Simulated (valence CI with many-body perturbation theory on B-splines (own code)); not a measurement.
## Level structure of No⁸⁹⁺

Computed by configuration interaction combined with many-body perturbation theory (CI+MBPT): three valence electrons over a frozen Dirac-Fock core [Ne], a basis of 9 s, 9 p, 8 d, 6 f, 3 g, 1 h functions for each j, with the one-electron correlation potential Σ1 (screened to all orders), the two-electron term Σ2, the three-electron term Σ3, Breit, model QED; selected single and double excitations, second order for the rest, scaled by the run's own slope (own B-spline code, finite nucleus).

The last digits are not significant, and no measured levels were compared; by estimate large intervals hold to a few tenths of a per cent, small ones and those within an open d or f shell to about a per cent.

Levels 1 to 33 of 33, with energies above the lowest level, (3s^2 3p1/2) J=1/2. "Leading %" is the weight of the configuration and term that name the level; weights of strongly mixed levels are sums over their largest components and can fall short, so below about 35 % the name and the second component can differ from the true leading terms, or belong to a minority configuration. In the jj column 3d3/2^4 stands for four electrons in 3d with j = 3/2.

```
No.  Configuration  Term    J  E (eV)  Leading %      g              Leading jj
  1         3s2 3p   2P°  1/2     0.0        100  0.624      3s^2 3p1/2 (100 %)
  2         3s 3p2    4P  1/2   290.7         47  2.000      3s 3p1/2^2 (100 %)
  3         3s2 3p   2P°  3/2  1803.4         99  1.306       3s^2 3p3/2 (99 %)
  4         3s 3p2    4P  3/2  2043.7         85  1.575   3s 3p1/2 3p3/2 (98 %)
  5         3s 3p2    2D  5/2  2072.5         65  1.306   3s 3p1/2 3p3/2 (99 %)
  6         3s2 3d    2D  3/2  2094.0         34  0.960   3s 3p1/2 3p3/2 (65 %)
  7         3s 3p2    2P  1/2  2118.4         68  1.295  3s 3p1/2 3p3/2 (100 %)
  8         3s2 3d    2D  3/2  2167.4         63  0.843       3s^2 3d3/2 (63 %)
  9       3s 3p 3d   4F°  3/2  2357.5         66  0.592   3s 3p1/2 3d3/2 (92 %)
 10       3s 3p 3d   2F°  5/2  2388.6         38  0.988  3s 3p1/2 3d3/2 (100 %)
 11            3p3   2P°  3/2  2391.0         31  1.157    3p1/2^2 3p3/2 (62 %)
 12       3s 3p 3d   4D°  1/2  2433.1         52  0.413  3s 3p1/2 3d3/2 (100 %)
 13       3s 3p 3d   4D°  3/2  2455.3         21  1.251   3s 3p1/2 3d3/2 (70 %)
 14         3s2 3d    2D  5/2  2501.3         99  1.175       3s^2 3d5/2 (99 %)
 15         3p2 3d    2D  3/2  2706.7         43  0.768    3p1/2^2 3d3/2 (99 %)
 16       3s 3p 3d   4P°  5/2  2747.3         38  1.338  3s 3p1/2 3d5/2 (100 %)
 17       3s 3p 3d   2F°  7/2  2771.6         41  1.212  3s 3p1/2 3d5/2 (100 %)
 18       3s 3p 3d   2F°  5/2  2787.3         49  1.020  3s 3p1/2 3d5/2 (100 %)
 19       3s 3p 3d   2P°  3/2  2791.4         39  1.113   3s 3p1/2 3d5/2 (98 %)
 20         3p2 3d    2D  5/2  3091.5         37  1.175    3p1/2^2 3d5/2 (99 %)
 21         3s 3p2    4P  5/2  3863.5         65  1.431      3s 3p3/2^2 (100 %)
 22         3s 3p2    2S  1/2  3921.2         67  1.942       3s 3p3/2^2 (99 %)
 23         3s 3p2    2P  3/2  3932.0         57  1.175      3s 3p3/2^2 (100 %)
 24            3p3   2D°  5/2  4161.8         43  1.191   3s 3p3/2 3d3/2 (57 %)
 25            3p3   4S°  3/2  4178.7         35  1.405    3p1/2 3p3/2^2 (63 %)
 26       3s 3p 3d   4P°  1/2  4193.7         77  2.114   3s 3p3/2 3d3/2 (92 %)
 27       3s 3p 3d   4D°  3/2  4197.2         33  1.230   3s 3p3/2 3d3/2 (72 %)
 28       3s 3p 3d   2F°  7/2  4204.4         48  1.183   3s 3p3/2 3d3/2 (99 %)
 29            3p3   2P°  1/2  4207.5         63  0.631    3p1/2 3p3/2^2 (63 %)
 30            3p3   2D°  5/2  4212.6         35  1.112   3s 3p3/2 3d3/2 (64 %)
 31       3s 3p 3d   2D°  3/2  4253.3         54  1.011   3s 3p3/2 3d3/2 (90 %)
 32       3s 3p 3d   2F°  5/2  4269.4         48  0.999   3s 3p3/2 3d3/2 (79 %)
 33       3s 3p 3d   2P°  1/2  4283.3         49  0.614   3s 3p3/2 3d3/2 (72 %)
```

The ionisation energy to 3s2 1S_0 of the next ion comes out as 15177 eV (NIST: 15200 ± 300 eV (theoretical)). All 33 levels together are meant to be complete up to 4423.5 eV.

The run behind this needed 13 s (wall time) on one thread of Arm Neoverse V2. The host was shared with other jobs.
